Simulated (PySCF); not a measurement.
Fill in the blanks.

Species: C6H15N3Si.
Numbering: `[CH3:1][N:2]([CH3:3])[SiH2:4][N:5]([CH3:6])[CH2:7][CH2:8][C:9]#[N:10]` (hydrogens: H11, H12, H13 on C1; H14, H15, H16 on C3; H17, H18 on Si4; H19, H20, H21 on C6; H22, H23 on C7; H24, H25 on C8)

Conformer (atom-mapped SMILES and torsion angles): `[CH3:1][N:2]([CH3:3])[SiH2:4][N:5]([CH3:6])[CH2:7][CH2:8][C:9]#[N:10]`: C1–N2–Si4–N5 -139°, N2–Si4–N5–C6 -139°, Si4–N5–C7–C8 98°, N5–C7–C8–C9 179°.

```csv
property,level,value
point group,PBE0-D3(BJ)/def2-SVP,C1
"rotational constants A, B, C",PBE0-D3(BJ)/def2-SVP,?
dipole moment,CAM-B3LYP/def2-SVPD,4.07 D
HOMO energy,CAM-B3LYP/def2-SVPD,-7.95 eV
LUMO energy,CAM-B3LYP/def2-SVPD,0.88 eV
lowest singlet excitation,TDDFT CAM-B3LYP/def2-SVPD,?
strongest line among the 10 lowest singlet transitions,TDDFT CAM-B3LYP/def2-SVPD,"S4 at 6.65 eV (187 nm, f = 0.053)"
lowest triplet excitation (Tamm–Dancoff),TDA CAM-B3LYP/def2-SVPD,5.85 eV
static isotropic polarisability,CAM-B3LYP/def2-SVPD,119.1 au
vertical ionisation energy,ΔSCF CAM-B3LYP/def2-SVPD,8.51 eV
electronic spatial extent ⟨r²⟩ about the centre of nuclear charge,CAM-B3LYP/def2-SVPD,2370 bohr²
13C chemical shifts (computed TMS as zero) by class,GIAO HF/pcSseg-1,?
1H chemical shifts (computed TMS as zero) by class,GIAO HF/pcSseg-1,"4.07 (H17/H18), 2.65 (H22/H23), 2.41 (H19/H20/H21), 2.35 (H11/H12/H13/H14/H15/H16), 2.02 (H24/H25) ppm"
"isotropic shieldings of nuclei other than C and H, by class",GIAO HF/pcSseg-1,?
```

Gas-phase values; electronic properties from PySCF, density fitting. Isolated species at its PBE0-D3(BJ)/def2-SVP geometry (one conformer only). NMR classes are plain means over equivalent atoms (diastereotopic ones count apart unless rotation or inversion swaps them), as if these changed places fast; in this geometry the members of some classes differ.

Q: What are the rotational constants A, B, C?

A: 1.495, 0.606, 0.500 GHz.

Q: Give the isotropic shieldings of nuclei other than C and H, by class.

A: -47 (N10), 252 (N5), 262 (N2), 417 (Si4) ppm.

Q: The 13C chemical shifts (computed TMS as zero) by class?

A: 129.4 (C9), 41.5 (C7), 34.1 (C1/C3), 33.0 (C6), 13.3 (C8) ppm.

Q: Give the lowest singlet excitation.

A: 5.98 eV (207 nm, f = 0.010).

With B = h/(8π²I), that is 505.379 GHz u Å² over I, the principal moments of inertia are 338.1, 833.8 and 1010.1 u Å² (most abundant isotopes). A dipole of 4.07 D is allowed in C1, and pure rotational transitions are dipole-allowed. The 10 singlets span 5.98 to 7.26 eV, and their oscillator strengths add up to 0.20. The vertical singlet–triplet gap S1 − T1 is 0.13 eV (TDDFT singlet less Tamm–Dancoff triplet; S1: HOMO→LUMO, weight 0.51, beside HOMO→LUMO+1, weight 0.40; T1: HOMO→LUMO+1, weight 0.47, beside HOMO→LUMO, weight 0.41). The largest Löwdin shares of the HOMO are 0.51 on N2, 0.09 on C1, 0.08 on C3 and 0.07 on Si4. No computed singlet falls in the visible range (750 to 380 nm, 1.65 to 3.26 eV); S1 lies 2.72 eV above its blue end.

Wall times with 25 atoms in the input: HF/pcSseg-1 NMR shielding, 35 s; PBE0-D3(BJ)/def2-SVP geometry optimisation, 5.7 min; TDDFT CAM-B3LYP/def2-SVPD, 10 min. They ran on one thread of Arm Neoverse V1. The times give a sense of scale, and aren't a controlled comparison. The hosts were shared with other jobs, which can slow a run.
